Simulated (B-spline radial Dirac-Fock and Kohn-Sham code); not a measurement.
# Total and shell-resolved photoionisation of Cm³⁺

System: Cm³⁺ in the configuration [Rn] 5f7.

Model: Dirac-Hartree-Slater photoionisation with all multipoles and Dirac-Fock thresholds. Program: a radial atomic solver.

Computed thresholds (eV): K 128264.1, L1 24566.4, L2 23686.6, L3 19004.2, M1 6379.8, M2 5981.2, M3 4881.2, M4 4261.4, M5 4046.5, N1 1725.9, N2 1543.3, N3 1247.8, N4 958.7, N5 905.2, N6 522.7, N7 508.7, O1 423.8, O2 348.7, O3 276.3, O4 163.6, O5 152.7, O6 35.84, O7 34.45, P1 88.94, P2 64.35, P3 51.56.

| photon energy (eV) | total (b) | K (%) | L (%) | M (%) | N (%) | O (%) | P (%) |
| --- | --- | --- | --- | --- | --- | --- | --- |
| 51.1 | 1.399e+07 | – | – | – | – | 100.0 | – |
| 64.2 | 1.709e+07 | – | – | – | – | 94.3 | 5.7 |
| 71.4 | 1.727e+07 | – | – | – | – | 89.4 | 10.6 |
| 76 | 1.609e+07 | – | – | – | – | 90.4 | 9.6 |
| 188 | 1.820e+06 | – | – | – | – | 89.0 | 11.0 |
| 217 | 893900 | – | – | – | – | 82.7 | 17.3 |
| 271 | 503600 | – | – | – | – | 78.5 | 21.5 |
| 442 | 796900 | – | – | – | – | 93.0 | 7.0 |
| 459 | 780300 | – | – | – | – | 93.2 | 6.8 |
| 487 | 754700 | – | – | – | – | 93.5 | 6.5 |
| 861 | 3.287e+06 | – | – | – | 86.5 | 12.8 | 0.7 |
| 868 | 3.244e+06 | – | – | – | 86.5 | 12.8 | 0.7 |
| 1300 | 2.053e+06 | – | – | – | 88.0 | 11.4 | 0.6 |
| 1920 | 964800 | – | – | – | 86.9 | 12.4 | 0.7 |
| 4560 | 445800 | – | – | 69.1 | 25.7 | 4.8 | 0.4 |
| 7060 | 193000 | – | – | 75.1 | 20.3 | 4.2 | 0.4 |
| 7870 | 147500 | – | – | 75.0 | 20.3 | 4.3 | 0.4 |
| 8720 | 114300 | – | – | 75.0 | 20.3 | 4.3 | 0.4 |
| 13500 | 37790 | – | – | 74.7 | 20.1 | 4.6 | 0.5 |
| 18500 | 16820 | – | – | 74.6 | 20.1 | 4.7 | 0.6 |
| 53900 | 3996 | – | 74.7 | 18.7 | 5.1 | 1.3 | 0.2 |
| 122000 | 451.7 | – | 75.1 | 18.4 | 5.0 | 1.3 | 0.2 |

Run: 6.1 s of CPU time on 1 thread of Intel(R) Xeon(R) Platinum 8559C (shared host), peak memory 0.50 GiB.
